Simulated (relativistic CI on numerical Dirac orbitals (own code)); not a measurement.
What each ingredient does to the levels of At XXVIII

Base calculation: Dirac-Coulomb-Breit CI, KLI orbitals optimised for each configuration, model QED (radiative potential, 1s self-energy scaled to tabulated hydrogen-like ionisation energies), unscaled Slater integrals.

Configurations in the expansion (outside the closed core [Ar] 3d10): 4s²4p⁶4d¹⁰4f¹², 4s²4p⁶4d¹⁰4f¹¹5s, 4s²4p⁶4d¹⁰4f¹⁰5s², 4s²4p⁶4d⁹4f¹³, 4s²4p⁶4d¹⁰4f¹¹5p, 4s²4p⁶4d¹⁰4f¹⁰5s5p, 4s²4p⁶4d⁸4f¹⁴, 4s²4p⁶4d¹⁰4f¹⁰5p², 4s²4p⁶4d¹⁰4f¹¹5d, 4s²4p⁶4d¹⁰4f¹⁰5s5d, 4s²4p⁵4d¹⁰4f¹³, 4s²4p⁶4d⁹4f¹¹5s², 4s²4p⁶4d⁹4f¹²5s, 4s²4p⁶4d¹⁰4f¹¹5f, 4s²4p⁶4d¹⁰4f¹¹6s, 4s²4p⁶4d⁹4f¹²5p, 4s²4p⁶4d¹⁰4f¹¹6p, 4s4p⁶4d¹⁰4f¹³, 4s²4p⁶4d¹⁰4f¹¹5g, 4s²4p⁶4d⁸4f¹³5s, 4s²4p⁴4d¹⁰4f¹⁴, 4s²4p⁶4d¹⁰4f¹¹6d, 4s²4p⁶4d¹⁰4f¹¹7s, 4s²4p⁶4d¹⁰4f¹¹6g, 4s²4p⁵4d⁹4f¹⁴, 4s²4p⁵4d¹⁰4f¹²5s, 4p⁶4d¹⁰4f¹⁴, 4s4p⁶4d¹⁰4f¹¹5s², 4s4p⁶4d⁹4f¹⁴, 4s4p⁶4d⁹4f¹³5s, 4s4p⁶4d¹⁰4f¹²5s, 4s²4p⁴4d¹⁰4f¹³5s, 4s4p⁵4d¹⁰4f¹⁴, 4s4p⁶4d¹⁰4f¹²6s, 4s4p⁶4d¹⁰4f¹²7s. Levels of other configurations are missing.

Variants: (1) P86 correlation estimate; (2) QED terms removed; (3) one mean potential for all configurations. Shifts of the energy above 4s²4p⁶4d¹⁰4f¹² ³H6, in cm⁻¹, for the lowest level and the first level of each name with at least 55 % of one term (blank where a level changes its place among those of its configuration and J or its character, or is not in the variant):

```csv
Level,Base,Δ(1),Δ(2),Δ(3)
4s²4p⁶4d¹⁰4f¹² ³H6,0,0,0,0
4s²4p⁶4d¹⁰4f¹² ³F4,11186,+1,+10,+18
4s²4p⁶4d¹⁰4f¹² ³H5,51116,0,-201,-424
4s²4p⁶4d¹⁰4f¹² ³F3,66607,+1,-201,-428
4s²4p⁶4d¹⁰4f¹² ³P0,102273,+5,-43,-139
4s²4p⁶4d¹⁰4f¹² ³H4,111838,0,-408,-865
4s²4p⁶4d¹⁰4f¹² ¹I6,114886,+1,-192,-442
4s²4p⁶4d¹⁰4f¹² ³P1,124188,+4,-202,-461
4s²4p⁶4d¹⁰4f¹² ¹S0,233920,+6,-363,-862
4s²4p⁶4d¹⁰4f¹¹5s ⁵I°8,792042,+10943,-5460,-8538
4s²4p⁶4d¹⁰4f¹¹5s ⁵I°7,846872,+10943,-5637,-8544
4s²4p⁶4d¹⁰4f¹¹5s ³K°8,893636,+10944,-5630,-8530
4s²4p⁶4d¹⁰4f¹¹5s ³P°0,910846,+10947,-5644,-8531
4s²4p⁶4d¹⁰4f¹¹5s ³L°9,933840,+10945,-5640,-8523
```

At this charge transitions that keep the count of f electrons are usually good to a few per cent. Terms inside the open d or f shell come out 10 to 20 % too wide with unscaled integrals. Levels that differ in their count of f electrons can be misplaced by several ten thousand cm⁻¹, since the correlation energy of f electrons is missing or only estimated; rates across such gaps can be off by orders of magnitude.

Ionisation energy from one configuration of each of the two ions, the ground ones as tabulated or assumed: base 942.798 eV; P86 correlation estimate 944.916 eV. The NIST ASD value (theoretical) is 920 ± 50 eV.

LS names give the leading component of a level, which can be under half, so a name can repeat, a term be missing and a line seem to break the LS rules.

Time and hardware: 4 timed runs behind this took 13 to 18 s of wall time each, on one thread (processor not recorded).
